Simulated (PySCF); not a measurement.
Here is a job for PySCF.
```python
from pyscf import gto, scf, dft

mol = gto.Mole()
mol.atom = '''
    O    -1.30858110    0.55019170    0.03169236
    Se    0.01459899   -0.28855533   -0.02417049
    O     1.24653537    0.67616846    0.07103224
'''
mol.basis = 'def2-tzvp'
mol.verbose = 4
mol.build()

mf = dft.RKS(mol)
mf.xc = 'wb97x'
mf = mf.density_fit(auxbasis='def2-universal-jkfit')
mf.kernel()
```

Problem. What does this run give for the total energy, dipole moment, HOMO-LUMO gap?

Solution. 
```json
{
 "total_energy": "-2551.989359 Ha",
 "dipole_moment": "3.14 D",
 "HOMO-LUMO gap": "9.96 eV"
}
```
